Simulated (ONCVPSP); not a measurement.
**What one change does to a pseudopotential (Cf (Z = 98), ONCV)**

- Element: californium
- Generator: ONCVPSP 4.0.1
- Type: optimised norm-conserving Vanderbilt (ONCV)
- Functional: PBE
- Relativity: scalar-relativistic
- Frozen core: [Xe] 4f14 5d10
- Valence charge: 20
- Reference configuration: 5f10 6s2 6p6 7s2
- Partial waves: 6s+7s: rc 2.35 bohr, ncon 4, nbas 7, qcut 5.2 1/bohr, 2 projectors; 6p: rc 2.30 bohr, ncon 3, nbas 8, qcut 6.8 1/bohr, 1 projector; d scattering state at 0.05 Ha: rc 1.90 bohr, ncon 4, nbas 8, qcut 4.6 1/bohr, 1 projector; 5f: rc 1.05 bohr, ncon 4, nbas 9, qcut 12 1/bohr, 2 projectors, debl 1.5 Ha
- Local potential: polynomial inside 0.75 bohr (lpopt 5, dvloc0 0 Ha)
- Core correction: Teter function, fcfact 5.5, rcfact 1.45

Change: local potential polynomial inside 0.75 bohr (lpopt 5, dvloc0 -2.5 Ha).

Cutoffs: the cutoffs (Ha) at which the residual kinetic energy of the hardest occupied pseudo-wave falls to 1 and 0.1 mHa per electron; they do not see the model core or the augmentation charge, which bear on the density cutoff. Errors are all-electron minus pseudo energies relative to the spin-unpolarised reference configuration.

Problem. What does the change do?

Solution. The potential gets neither clearly harder nor softer (70 Ha and 227 Ha → 70 Ha and 227 Ha); both files keep a bound ghost (d, p, s); the lowest positive-energy flag moves from s at 5.1 eV to none; the errors of the 4 common tests hardly move; the range in which the s phases agree widens (upper end 0.1 → at the end of the scan).

| quantity | base | changed |
| --- | --- | --- |
| cutoff, loose | 70 Ha | 70 Ha |
| cutoff, tight | 227 Ha | 227 Ha |
| bound ghosts | s, p, d | s, p, d |
| GHOST(+) flags under 300 eV | s at 5.1 eV | none |
| error for 5f10 6s2 6p6 7s1, meV [ΔE 6.59 eV] | -4.9 | -5.0 |
| error for 5f10 6s2 6p6 7s0, meV [ΔE 18.92 eV] | -14 | -13 |
| error for 5f9 6s2 6p6 7s0, meV [ΔE 44.42 eV] | +65 | +73 |
| error for 5f10 6s2 6p6 6d0.5 7s1.5, meV [ΔE 1.60 eV] | -2.7 | -2.7 |
| s: phases at 2.38 bohr within 0.05 rad from the reference energy up to (Ha; the scan ends near 5) | 0.1 | to the end of the scan |
| p: phases at 2.34 bohr within 0.05 rad from the reference energy up to (Ha; the scan ends near 5) | 0.3 | 0.3 |
| d: phases at 1.93 bohr within 0.05 rad from the reference energy up to (Ha; the scan ends near 5) | 2.4 | 2.3 |
| f: phases at 1.07 bohr within 0.05 rad from the reference energy up to (Ha; the scan ends near 5) | to the end of the scan | to the end of the scan |
| rms error of d²Exc/dni dnj with the model core, mHa | 2.08 | 2.08 |

 A true bound ghost makes a file unfit for plane-wave use even where its test errors are small: the radial tests pick states by their node count and pass the ghost by.

Run times: of two timed runs behind this, the shorter needed 5.9 s of wall time and the longer 6.1 s, on one thread (processor not recorded).
